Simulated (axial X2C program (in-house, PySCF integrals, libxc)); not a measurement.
Which molecule has these constants?

Computed with an in-house relativistic program for diatomic molecules, spin-free (one-electron X2C) or two-component (2c: spin–orbit coupling with atomic mean-field Coulomb and Gaunt terms, which also bring small scalar terms), in Dyall basis sets with cores contracted in-house; open shells are unrestricted.

A two-component PBE0 calculation in a Dyall 3-zeta basis gave Re = 1.896 Å, ωe = 663.3 cm⁻¹, De = 2.31 eV, dipole magnitude 1.70 D, Ω = 0.

**Question.** Which molecule is it?
A. RgF
B. CuF
C. AuF

**Answer.** A. The others have CuF 1.742 Å and 624.3 cm⁻¹ (Ω = 0); AuF 1.921 Å and 556.9 cm⁻¹ (Ω = 0).

Each entry is the lowest single determinant of a limited PBE0 search at one distance. De goes to single-determinant-based atoms at the same level (for ions the charge split of lowest energy) and is withheld (n/a) where an atom does not fit its ground term or J level. Main or longest-lived isotopes. Some light 2c atoms are not at their ground J level, so De misses part of their lowering (0.04 eV or less). The functionals have no current term, which raises determinants with orbital currents.

Run times: 3 timed runs behind this (inputs of 2 atoms) took 3.5 to 55 s of wall time each, on 1 to 2 threads of Intel Xeon at 2.3 GHz or Intel Xeon at 2.5 GHz (Skylake/Cascade Lake), where recorded. Some hosts were shared, so the times are rough.
